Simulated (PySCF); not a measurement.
C2H7NOSi2, SMILES CC1=N[SiH2]O[SiH2]1. Atoms are numbered in the order given.

```xyz
13

C      0.6642     2.5154     0.0000
C      0.3842     1.0438     0.0000
N      1.3327     0.1731     0.0000
Si     0.7743    -1.5055     0.0000
O     -0.9033    -1.3362     0.0000
Si    -1.3924     0.2669     0.0000
H      0.2046     2.9924     0.8831
H      0.2046     2.9924    -0.8831
H      1.7476     2.7053     0.0000
H      1.2422    -2.2138     1.2208
H      1.2422    -2.2138    -1.2208
H     -2.1904     0.6002     1.2163
H     -2.1904     0.6002    -1.2163
```

The structure is a stationary point at r2SCAN-D4/def2-SVP. The structure was generated by enumeration, and PubChem lists no compound with its InChIKey, so it may never have been made.

Computed with PySCF with B3LYP/def2-TZVP.

ESP charges are fitted to the potential on shells at 1.4 to 2.0 van der Waals radii. Atomic charges (e):

```tsv
atom	Mulliken	Löwdin	IAO	meta-Löwdin	ESP fit
C1	-0.32	-0.29	-0.43	-0.34	-0.51
C2	-0.01	-0.35	-0.05	-0.02	0.47
N3	-0.29	0.01	-0.56	-0.49	-0.61
Si4	0.54	0.19	1.12	0.97	0.60
O5	-0.46	-0.04	-0.89	-0.83	-0.42
Si6	0.41	0.25	0.94	0.80	0.38
H7	0.12	0.13	0.15	0.12	0.13
H8	0.12	0.13	0.15	0.12	0.13
H9	0.12	0.13	0.16	0.13	0.16
H10	-0.06	-0.05	-0.15	-0.12	-0.08
H11	-0.06	-0.05	-0.15	-0.12	-0.08
H12	-0.05	-0.04	-0.14	-0.11	-0.08
H13	-0.05	-0.04	-0.14	-0.11	-0.08
```

### Question
Give the Mayer and Wiberg (Löwdin basis) orders of the bonds. (The exact figures need the calculation; the answer reports its results.)

### Answer

```tsv
bond	Mayer	Wiberg
C1–C2	0.90	1.32
C2–N3	1.88	2.20
N3–Si4	1.05	1.25
Si4–O5	1.07	1.47
C2–Si6	0.95	0.97
O5–Si6	1.12	1.52
C1–H7	0.95	0.88
C1–H8	0.95	0.88
C1–H9	0.97	0.89
Si4–H10	0.94	0.94
Si4–H11	0.94	0.94
Si6–H12	0.93	0.93
Si6–H13	0.93	0.93
```
